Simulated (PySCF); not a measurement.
[Ti(NCH)6]2+ holds Ti(II), d2, at total charge +2. The structure is a model geometry with rigid ligands and bond lengths from ionic radii, not a minimum; coordination octahedral, point group Oh, metal–donor distances 2.28 Å.

```
19

Ti    0.0000    0.0000    0.0000
N     1.6122   -0.9308    1.3164
C     2.4254   -1.4003    1.9803
H     3.1891   -1.8412    2.6038
N     0.0000    1.8616    1.3164
C     0.0000    2.8006    1.9803
H     0.0000    3.6824    2.6038
N    -1.6122   -0.9308    1.3164
C    -2.4254   -1.4003    1.9803
H    -3.1891   -1.8412    2.6038
N     1.6122    0.9308   -1.3164
C     2.4254    1.4003   -1.9803
H     3.1891    1.8412   -2.6038
N    -1.6122    0.9308   -1.3164
C    -2.4254    1.4003   -1.9803
H    -3.1891    1.8412   -2.6038
N     0.0000   -1.8616   -1.3164
C     0.0000   -2.8006   -1.9803
H     0.0000   -3.6824   -2.6038
```

Method (PySCF 2.14, density fitting): CASSCF(2,5) with orbitals averaged over all microstates of the shell, strongly contracted NEVPT2 on the averaged canonical orbitals; basis x2c-TZVPall on the metal, x2c-SVPall elsewhere; spin-free X2C; gas phase; spin-orbit coupling by state interaction with the mean-field operator over all roots.

(1) Which term lies lowest, and with what spin?

(2) Where do the spin-allowed transitions within the shell lie?

(3) Which is the lowest state of another spin?

(4) Give the fitted ligand-field and repulsion parameters.

(5) What are the magnetic parameters?

The geometry is a model, and the complex may not exist in this form. The ground state is orbitally degenerate in this regular structure, which would distort (Jahn–Teller), so its moment is that of the undistorted model. NEVPT2 lifts 3T2g from 11223 to 13791 cm⁻¹; on the d shell alone such lifts tend to overshoot.

The job took 22 s on one thread of Intel Xeon 6975P-C (shared host), with 246 basis functions and a peak of 0.72 GiB, launched as `OMP_NUM_THREADS=1 python lf_run.py task.json out`.

## Answers

(1) 3T1g (S = 1, orbital degeneracy 3), orbital occupations from the lowest 0.7 0.7 0.7 0.0 0.0, by NEVPT2.

(2) By NEVPT2: 3T2g at 13791 cm⁻¹ (725 nm); 3T1g at 22070 cm⁻¹ (453 nm); 3A2g at 28937 cm⁻¹ (346 nm). All are electric-dipole forbidden at this geometry.

(3) 1T2g at 8930 cm⁻¹ by NEVPT2; CASSCF alone puts it at 10712 cm⁻¹ above the same ground state.

(4) At CASSCF level (the NEVPT2 levels don't fit a ligand-field model well): orbital energies 0, 0, 0, 13761, 13761 cm⁻¹; B = 800 cm⁻¹; C = 3080 cm⁻¹; B over its free-ion value at the same level 0.901; the fit misses the states by 501 cm⁻¹ rms, so splittings below that are unsure; ζ = 116 cm⁻¹ (free ion 123).

(5) Degenerate or low-lying orbital states mix with the ground state, so no spin-only Hamiltonian applies. The lowest spin-orbit level is 2-fold; the next lies at 1.9 cm⁻¹. The two lowest states form a pseudo-doublet split by 0.000 cm⁻¹ with g_z = 0.00. μeff is 2.98 μB at 300 K and 1.11 μB at 10 K; the spin-only value is 2.83 μB.
